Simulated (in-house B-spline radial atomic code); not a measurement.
Orbital energies and mean radii along the 63-electron series, configuration 1s2 2s2 2p6 3s2 3p6 3d10 4s2 4p6 4d10 4f14 5s2 5p1/2(1). The effective charge is n√(-2ε), a non-relativistic measure. Computed with a radial B-spline atomic code at the basis-set limit: Dirac-Hartree-Fock, jj configuration that fills j = l - 1/2 first, finite nuclei.

```json
{"ion": "Cf35+", "Z": "98", "energy of 4p1/2 (Eh)": "-99.948", "mean radius of 4p1/2 (bohr)": "0.28353", "energy of 4f5/2 (Eh)": "-59.379", "mean radius of 4f5/2 (bohr)": "0.30154", "effective charge of 4p1/2": "56.554"}
{"ion": "Es36+", "Z": "99", "energy of 4p1/2 (Eh)": "?", "mean radius of 4p1/2 (bohr)": "?", "energy of 4f5/2 (Eh)": "?", "mean radius of 4f5/2 (bohr)": "?", "effective charge of 4p1/2": "?"}
{"ion": "Fm37+", "Z": "100", "energy of 4p1/2 (Eh)": "?", "mean radius of 4p1/2 (bohr)": "?", "energy of 4f5/2 (Eh)": "?", "mean radius of 4f5/2 (bohr)": "?", "effective charge of 4p1/2": "?"}
{"ion": "Md38+", "Z": "101", "energy of 4p1/2 (Eh)": "-113.28", "mean radius of 4p1/2 (bohr)": "0.26886", "energy of 4f5/2 (Eh)": "-68.348", "mean radius of 4f5/2 (bohr)": "0.28584", "effective charge of 4p1/2": "60.207"}
{"ion": "No39+", "Z": "102", "energy of 4p1/2 (Eh)": "-117.96", "mean radius of 4p1/2 (bohr)": "0.26419", "energy of 4f5/2 (Eh)": "-71.466", "mean radius of 4f5/2 (bohr)": "0.28098", "effective charge of 4p1/2": "61.438"}
{"ion": "Lr40+", "Z": "103", "energy of 4p1/2 (Eh)": "-122.75", "mean radius of 4p1/2 (bohr)": "0.25961", "energy of 4f5/2 (Eh)": "-74.647", "mean radius of 4f5/2 (bohr)": "0.27629", "effective charge of 4p1/2": "62.675"}
```

Question: Fill in the row of Es36+.

Answer: energy of 4p1/2 (Eh): -104.28; mean radius of 4p1/2 (bohr): 0.27852; energy of 4f5/2 (Eh): -62.305; mean radius of 4f5/2 (bohr): 0.29611; effective charge of 4p1/2: 57.766.

Question: Fill in the row of Fm37+.

Answer: energy of 4p1/2 (Eh): -108.72; mean radius of 4p1/2 (bohr): 0.27364; energy of 4f5/2 (Eh): -65.295; mean radius of 4f5/2 (bohr): 0.29088; effective charge of 4p1/2: 58.983.

Question: How does the screening of 4p1/2 change?

Answer: Z less the effective charge goes from 41.45 at Z = 98 to 40.33 at Z = 103.

Cost: 6 timed runs behind this took 0.7 to 1 s of wall time each (median 0.94 s), on one thread (processor not recorded).
